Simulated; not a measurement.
C₂H₇OSi, charge -1, quintet, geometry from GFN2-xTB of the parent state (a state made from the parent by changing its charge; the spin is typed, not shown lowest) (a gas-phase anion, which may not be bound at this level); MP2/STO-3G.

Here is a job for the program.
Input:
```yaml
crystal:
  periodic: [false, false, false]
  atoms:
    - {symbol: C, position_ang: [-1.36098681, -1.08038058, -0.11998823]}
    - {symbol: Si, position_ang: [-0.04122075, 0.31730496, -0.21530201]}
    - {symbol: C, position_ang: [1.61379526, -0.65273001, -0.05926929]}
    - {symbol: O, position_ang: [-0.22950357, 1.48807850, 0.76327942]}
    - {symbol: H, position_ang: [-1.20209821, -1.87808301, -0.84468734]}
    - {symbol: H, position_ang: [-1.38046650, -1.53667925, 0.86893250]}
    - {symbol: H, position_ang: [-2.35273664, -0.66784443, -0.30067988]}
    - {symbol: H, position_ang: [-0.06055976, 0.66044303, -1.68459379]}
    - {symbol: H, position_ang: [1.72141879, -1.09075650, 0.93224576]}
    - {symbol: H, position_ang: [2.45565190, 0.02340287, -0.20253480]}
    - {symbol: H, position_ang: [1.71505877, -1.45871655, -0.78514461]}
basis:
  gaussian:
    orbitals: STO-3G
total_charge: -1
magnetization: {spin_polarized: true, initial_magnetization: 4}
correlation: {method: mp2}
```

Problem. Predict the main parts of the log of this run.

Solution. 
```
Functional definition: HF
405 factors; integrals over basis functions are off by at most 2.7e-5 eV
mean field evaluation 1: about -11899.9407 eV, gradient 1.2e1 eV
mean field evaluation 2: about -11900.1742 eV, gradient 1.2e1 eV
mean field evaluation 4: about -11903.2913 eV, gradient 3.3e0 eV
mean field evaluation 8: about -11904.0655 eV, gradient 3.9e-1 eV
mean field evaluation 16: about -11904.0784 eV, gradient 5.8e-2 eV
mean field evaluation 32: about -11904.1622 eV, gradient 1.1e0 eV
mean field evaluation 64: about -11903.2594 eV, gradient 1.5e0 eV
mean field evaluation 96: about -11904.3677 eV, gradient 1.4e-1 eV
mean field evaluation 128: about -11899.9449 eV, gradient 1.2e1 eV
mean field -11904.34367407 eV, -437.4765609681 hartree, gradient 2.6e-6 eV, S^2 6.019550; 12 other end points of the search recorded, 0 dependent functions left out
8 core orbitals not correlated
reference -11904.34367407 eV, -437.4765609681 hartree; 15, 11 occupied and 8, 12 virtual orbitals, 405 factors
second order -3.59964125 eV of doubles, -0.00000000 eV of singles
Total energy: -11907.94331532 eV, -437.6088453442 hartree
```
